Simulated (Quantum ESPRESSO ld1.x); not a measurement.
Input (ld1.x (Quantum ESPRESSO 7.5)):

```
 &input
    atom='U',
    iswitch=1,
    rel=1,
    lsd=1,
    dft='PZ',
    config='[He] 2s2 2p1',
    verbosity='high',
    prefix='ld1',
    max_out_wfc=37,
    file_charge='ld1.rho',
 /
```

Command: `OMP_NUM_THREADS=1 ld1.x < ld1.in > ld1.out`

It prints:

```
     Program LD1 v.7.5 starts

     --------------------------- All-electron run ----------------------------

     scalar relativistic calculation

     atomic number is 92.00
     dft =PZ   lsd =1 sic =0 latt =0  beta=0.20 tr2=1.0E-14
     Exchange-correlation= PZ
                           (   1   1   0   0   0   0   0)
     mesh =2141 r(mesh) =  99.30654 a.u. xmin = -8.00 dx = 0.00800
     1 Ry =  13.60569312 eV, c = 137.03599908

     n l     nl                  e(Ry)          e(Ha)          e(eV)
     1 0     1S 1( 1.00)   -9384.875046370   -4692.437523185-127687.7298786
     2 0     2S 1( 1.00)   -2345.760773684   -1172.880386842 -31915.7012267
     2 1     2P 1( 1.00)   -2085.607141790   -1042.803570895 -28376.1307463
     1 0     1S 2( 1.00)   -9382.613520499   -4691.306760250-127656.9602516
     2 0     2S 2( 1.00)   -2341.808086217   -1170.904043108 -31861.9221740
     2 1     2P 2( 0.00)   -2081.161697726   -1040.580848863 -28315.6473986

     final scf error:  8.8E-15 reached in  16 iterations

     Etot =  -26194.618680 Ry,  -13097.309340 Ha, -356395.943231 eV
     Total magnetization:    1.00 Bohr mag.

     Ekin =   34291.726523 Ry,   17145.863262 Ha,  466562.707732 eV
     Encl =  -61012.233692 Ry,  -30506.116846 Ha, -830113.728365 eV
     Eh   =     717.381218 Ry,     358.690609 Ha,    9760.468709 eV
     Exc  =    -191.492729 Ry,     -95.746365 Ha,   -2605.391308 eV

     normalization and overlap integrals

     s(1S/1S) =  1.000000  <r> =   0.0136  <r2> =    0.0003  r(max) =   0.0081
     s(1S/2S) = -0.055847
     s(2S/2S) =  1.000000  <r> =   0.0555  <r2> =    0.0037  r(max) =   0.0474
     s(2P/2P) =  1.000000  <r> =   0.0511  <r2> =    0.0032  r(max) =   0.0400
     s(1S/1S) =  1.000000  <r> =   0.0136  <r2> =    0.0003  r(max) =   0.0081
     s(1S/2S) = -0.055812
     s(2S/2S) =  1.000000  <r> =   0.0555  <r2> =    0.0037  r(max) =   0.0474
     s(2P/2P) =  1.000000  <r> =   0.0512  <r2> =    0.0032  r(max) =   0.0400

     ------------------------ End of All-electron run ------------------------
```

Run on one thread of a shared host, so times are rough (Intel(R) Xeon(R) Processor @ 2.60GHz): 0.56 s of CPU time, 0.57 s wall, 16 iterations on 2141 mesh points.
